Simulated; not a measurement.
CH6FNSi2 can be A, `CN1[SiH2][SiH]1F`, or B, `F[Si@H]1N[C@@H]1[SiH3]`.

Program: an electronic-structure code. Geometries: PBE0-D4/def2-TZVP. ΔE: electronic, gas phase. CBS: MP2 limit from def2 TZ/QZ plus the TZ coupled-cluster correction, frozen cores. Functionals use def2-TZVPP. B3LYP here is the variant with VWN-RPA as its local correlation; programs differ in this.

Task: Which isomer does CCSD(T)/CBS put lower? Give the gap. (An estimate is asked.)

Result: Computed: A, by 71.4 kJ/mol.

Task: Give E(B) − E(A) in kJ/mol with PBE-D4, ωB97M-V, HF/def2-TZVPP, B3LYP-D4, CCSD/def2-TZVPP, B2PLYP, MP2/def2-TZVPP. (Best estimate.)

Result: The calculation gave: PBE-D4 79.7, ωB97M-V 69.0, HF/def2-TZVPP 73.6, B3LYP-D4 77.4, CCSD/def2-TZVPP 72.4, B2PLYP 75.2, MP2/def2-TZVPP 70.8. None reverses the order clearly.

Largest T1 diagnostic: 0.013.

Wall times of runs on species here: CCSD(T)/def2-TZVPP single point (2 runs), 2.7 to 3 min each. They ran on 4 threads of Arm Neoverse V1 or Arm Neoverse V2. Shared hosts; development build.
